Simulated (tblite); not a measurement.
Method: GFN2-xTB as coded in tblite; computed harmonic values from a numerical Hessian at the method's own geometry, unscaled. Against measured fundamentals such values can be off by several per cent, at times by over 20. Modes of hydrogen on phosphorus and silicon can be 10 to 20 % off. One conformer each. Thermal functions are those of the rigid rotor and harmonic oscillator, without mixing of conformers.

Question: Order these by their heat capacity Cp at 298.15 K, highest first (cal/(mol K)).
A. `C[C@@H]1CC[C@H]2CCC[C@H]21`
B. `C#C[C@@H]1C=C[C@@H](Cl)CC1`
C. `C[C@@H]1C[P@@H]1=O`
D. `C=C1C=C(C(=C1)C)CCl`
E. `CCC1=C[C@@H](F)[SiH2]1`
F. `[CH2-]/C(C)=C\OC(F)(F)F`
G. `C1C[C@H]2CCC[C@@H](C1)C2`

Answer: F (37.2), D (36.4), A (35.8), B (35.3), G (34.0), E (33.6), C (23.7).

```
                    SMILES  atoms  mass (u)  symmetry number  modes under 300 cm⁻¹  ZPE (kcal/mol)  S translation (cal/(mol K))  S rotation  S vibration     S    Cp
   [CH2-]/C(C)=C\OC(F)(F)F     15    139.04                1                     6            62.0                         40.7        29.0         29.4  99.2  37.2
       C=C1C=C(C)C(CCl)=C1     18    140.04                1                     7            88.6                         40.7        29.7         25.3  95.7  36.4
C[C@@H]1CC[C@H]2CCC[C@H]21     25    124.13                1                     5           145.1                         40.4        28.7         19.5  88.6  35.8
C#C[C@@H]1C=C[C@@H](Cl)CC1     18    140.04                1                     5            89.6                         40.7        29.3         22.8  92.9  35.3
  C1C[C@H]2CCC[C@@H](C1)C2     25    124.13                1                     2           146.5                         40.4        28.4         14.7  83.4  34.0
    CCC1=C[C@@H](F)[SiH2]1     16    116.05                1                     5            76.3                         40.2        28.3         22.9  91.4  33.6
        C[C@@H]1C[P@@H]1=O     12     90.02                1                     3            58.7                         39.4        26.0         10.9  76.3  23.7
```

Entropies and Cp are for 298.15 K and 1 bar.

Time and hardware: 4 of the runs behind this (GFN2-xTB harmonic vibrations; inputs of 12 to 18 atoms) needed 0.34 to 1.7 s of wall time each, on one thread of various Arm Neoverse and Intel Xeon processors. The hosts were shared with other jobs, which can slow a run.
